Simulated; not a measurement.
`[F][AlH][CH2][SiH2]S` + `N=C(N)O` → `N=[C](N)[AlH][F]` + `OC[SiH2]S`  (formal exchange of groups at the Al–C bond)

Program: an electronic-structure code. Geometries: PBE0-D4/def2-TZVP. ΔE: electronic, gas phase. CBS: MP2 limit from def2 TZ/QZ plus the TZ coupled-cluster correction, frozen cores. One conformer a species, not always the lowest. Close contacts that the SMILES don't draw, and that count in the energies: S···Al 2.56 Å in `[F][AlH][CH2][SiH2]S`.

```
             level  ΔE (kJ/mol)
CCSD(T)/def2-TZVPP        147.6
     HF/def2-QZVPP        140.2
SCS-MP2/def2-QZVPP        143.7
      HF/CBS(def2)        140.0
```

Problem. What does CCSD(T)/CBS give? (An estimate is asked.)

Solution. Computed: +146.1 kJ/mol. The listed levels differ from it by 1.5, -5.9, -2.4, -6.1 kJ/mol.

Largest T1 diagnostic among the species: 0.014.

From PBE to PBE0 (25 % exact exchange), in def2-TZVPP and without D4, ΔE moves by +10.1 kJ/mol. The D4 term adds +6.2 kJ/mol with B3LYP and +3.1 kJ/mol with PBE0; it sums over pairs of atoms, weighted by their polarisabilities, and B3LYP, whose exchange is more repulsive, gets the larger term.

B3LYP here is the variant with VWN-RPA as its local correlation; programs differ in this.

CCSD(T)/CBS has its own doubt, a few kJ/mol and more with outer-core shells, so smaller differences from it don't rank the levels.

Wall-clock times of runs on species here (8 to 11 atoms): PBE0-D4/def2-TZVPP single point (4 runs), 2 to 3.9 s each; PBE0-D4/def2-TZVP vibrational analysis (3 runs), 64 s to 3.1 min each. They ran on 2 to 4 threads of Arm Neoverse V2 or Intel Xeon Platinum 8488C (where recorded). Some hosts were shared, and the program was a development build.
